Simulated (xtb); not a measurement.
xtb input (GFN2-xTB):

```bash
xtb mol.xyz --gfn 2 --sp --chrg 1 --uhf 0
```
mol.xyz:
```
3

Bi     0.02496191     0.00900550     0.44328029
Cl     0.93441569    -1.52941726    -1.10755109
Cl    -1.05628854     1.48544922    -1.05669976
```

End of the output:

```
         :::::::::::::::::::::::::::::::::::::::::::::::::::::
         ::                     SUMMARY                     ::
         :::::::::::::::::::::::::::::::::::::::::::::::::::::
         :: total energy             -11.049956409924 Eh    ::
         :: gradient norm              0.021468150019 Eh/a0 ::
         :: HOMO-LUMO gap              1.713562067286 eV    ::
         ::.................................................::
         :: SCC energy               -11.053340338029 Eh    ::
         :: -> isotropic ES            0.172999171724 Eh    ::
         :: -> anisotropic ES         -0.001107593135 Eh    ::
         :: -> anisotropic XC          0.000372320577 Eh    ::
         :: -> dispersion             -0.002428117094 Eh    ::
         :: repulsion energy           0.003383928105 Eh    ::
         :: add. restraining           0.000000000000 Eh    ::
         :: total charge               1.000000000000 e     ::
         :::::::::::::::::::::::::::::::::::::::::::::::::::::

           -------------------------------------------------
          |                Property Printout                |
           -------------------------------------------------

    * Orbital Energies and Occupations

         #    Occupation            Energy/Eh            Energy/eV
      -------------------------------------------------------------
         1        2.0000           -1.3642552             -37.1233
         2        2.0000           -1.2549477             -34.1489
         3        2.0000           -1.2348954             -33.6032
         4        2.0000           -0.7035928             -19.1457
         5        2.0000           -0.6863799             -18.6773
         6        2.0000           -0.6788561             -18.4726
         7        2.0000           -0.6505987             -17.7037
         8        2.0000           -0.6469992             -17.6057
Note: The following floating-point exceptions are signalling: IEEE_UNDERFLOW_FLAG IEEE_DENORMAL
normal termination of xtb
         9        2.0000           -0.6447143             -17.5436 (HOMO)
        10                         -0.5817421             -15.8300 (LUMO)
        11                         -0.4046239             -11.0104
        12                         -0.3859972             -10.5035
        13                         -0.2033552              -5.5336
        14                         -0.2026913              -5.5155
        15                         -0.2002323              -5.4486
        16                         -0.1994647              -5.4277
        17                         -0.1994372              -5.4270
        18                         -0.1994014              -5.4260
        19                         -0.1993684              -5.4251
        20                         -0.1982756              -5.3954
       ...                                ...                  ...
        22                         -0.1621144              -4.4114
      -------------------------------------------------------------
                  HL-Gap            0.0629722 Eh            1.7136 eV
             Fermi-level           -0.6132282 Eh          -16.6868 eV

     #   Z          covCN         q      C6AA      α(0)
     1  83 Bi       1.637     0.994   463.985    42.450
     2  17 Cl       0.819     0.003    99.026    15.223
     3  17 Cl       0.819     0.003    99.027    15.223

 Mol. C6AA /au·bohr⁶  :       1698.486878
 Mol. C8AA /au·bohr⁸  :     144151.888625
 Mol. α(0) /au        :         72.896370

Wiberg/Mayer (AO) data.
largest (>0.10) Wiberg bond orders for each atom

 ---------------------------------------------------------------------------
     #   Z sym  total        # sym  WBO       # sym  WBO       # sym  WBO
 ---------------------------------------------------------------------------
     1  83 Bi   2.652 --     2 Cl   1.326     3 Cl   1.326
     2  17 Cl   1.503 --     1 Bi   1.326     3 Cl   0.177
     3  17 Cl   1.503 --     1 Bi   1.326     2 Cl   0.177
 ---------------------------------------------------------------------------

Topologies differ in total number of bonds
Writing topology from bond orders to xtbtopo.mol

molecular dipole:
                 x           y           z       tot (Debye)
 q only:        0.046       0.017       0.822
   full:        0.049       0.018       0.868       2.209
molecular quadrupole (traceless):
                xx          xy          yy          xz          yz          zz
 q only:       -0.361      -0.044      -0.326       0.060       0.023       0.687
  q+dip:       -0.994      -0.891      -0.238       0.144       0.080       1.232
   full:       -0.455      -0.451      -0.072       0.065       0.038       0.527

           -------------------------------------------------
          | TOTAL ENERGY              -11.049956409924 Eh   |
          | GRADIENT NORM               0.021468150019 Eh/α |
          | HOMO-LUMO GAP               1.713562067286 eV   |
           -------------------------------------------------

------------------------------------------------------------------------
------------------------------------------------------------------------
 total:
 SCF:
```
